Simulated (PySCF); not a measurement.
A GIAO shielding run with PySCF (density fitting, non-relativistic, gas phase) on `C=CC(=O)[Si@@H](F)CCC`, C₆H₁₁FOSi:

```
$ OMP_NUM_THREADS=1 python probes_run.py task.json out

{"job": {"kind": "nmr", "xc": "PBE0", "basis": "pcSseg-1"}, "charge": 0, "multiplicity": 1}
C      4.284622    -0.399544    -0.091225
C      3.080230     0.151367    -0.188276
C      1.885587    -0.485831     0.406367
O      1.946013    -1.569930     0.959045
Si     0.210750     0.453970     0.313423
F      0.418130     1.666697    -0.749157
C     -1.137122    -0.702049    -0.350420
C     -2.461313    -0.013493    -0.693028
C     -3.166300     0.546344     0.534230
H      5.168310     0.051446    -0.510422
H      4.406316    -1.337844     0.427050
H      2.918253     1.089627    -0.697148
H     -0.044168     1.139154     1.573166
H     -0.762634    -1.197811    -1.251366
H     -1.324606    -1.495385     0.375202
H     -3.119069    -0.738508    -1.179900
H     -2.275664     0.794203    -1.403518
H     -2.577552     1.340986     0.985583
H     -3.317134    -0.234778     1.276154
H     -4.137797     0.952058     0.261204
```

Hardware: 1 thread of an Arm Neoverse N1, shared host. The job also computes population analyses, field gradients.

Question: How large is the calculation?

Answer: 78 electrons, 215 basis functions and 1135 auxiliary functions.

Question: How long does it take, and how much memory does it need?

Answer: 86 s of wall time, with 14 SCF cycles and 5 response iterations; peak memory 0.99 GiB. Times on a shared host scatter by some tens of per cent.
